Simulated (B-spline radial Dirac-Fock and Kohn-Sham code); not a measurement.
**Conversion-electron coefficients: Cf, 13.2 keV**

Z = 98 (californium), transition energy 13.2 keV. Calculated with a radial B-spline solver, using a Dirac-Hartree-Slater potential of the neutral atom with a Latter tail (no hole, which puts coefficients of high multipoles low close above an edge), finite nucleus with surface currents. The K shell is not open to conversion at this energy. Subshells that would emit electrons below 1 keV are left out.

The run's input, task.json:

```json
{"items": [{
  "Z": 98,
  "q": 0,
  "cfg": [[1, 0, 2], [2, 0, 2], [2, 1, 6], [3, 0, 2], [3, 1, 6], [3, 2, 10], [4, 0, 2], [4, 1, 6], [4, 2, 10], [4, 3, 14], [5, 0, 2], [5, 1, 6], [5, 2, 10], [5, 3, 10], [6, 0, 2], [6, 1, 6], [7, 0, 2]],
  "A": 251,
  "rrms": 5.8435,
  "do": "conversion",
  "gamma": [13.2],
  "edges": {"M1": 6761.0, "M2": 6345.0, "M3": 5116.0, "M4": 4484.0, "M5": 4247.0, "N1": 1813.0, "N2": 1620.0, "N3": 1292.0, "N4": 991.0, "N5": 930.0, "N6": 538.0, "N7": 520.0, "O1": 416.0, "O2": 341.0, "O3": 245.0, "O4": 137.0, "O5": 122.0, "P1": 60.34}
}]}
```

Launch: `python xray2_run.py task.json out`

```
subshell  electron energy (keV)     E1      E2        E4        M4        M5
      M1                   6.44  0.471     934  1.16e+06  8.66e+08  2.29e+10
      M2                   6.85  0.867   41300  7.56e+08  9.41e+06  2.11e+08
      M3                   8.08   1.68   43000  6.26e+08  5.49e+10  5.00e+12
      M4                   8.72   1.24     717  4.05e+09  3.42e+08  2.83e+10
      M5                   8.95   1.56     417  4.94e+09  2.50e+10  1.15e+13
   total                          7.80  118000  1.51e+10  1.17e+11  2.54e+13
```

Problem. For a pure E2 transition, what fraction of decays emits a photon?

Solution. 1/(1 + α) = 8.47e-06 with the total α = 118000; the total includes the outer subshells that are not listed.
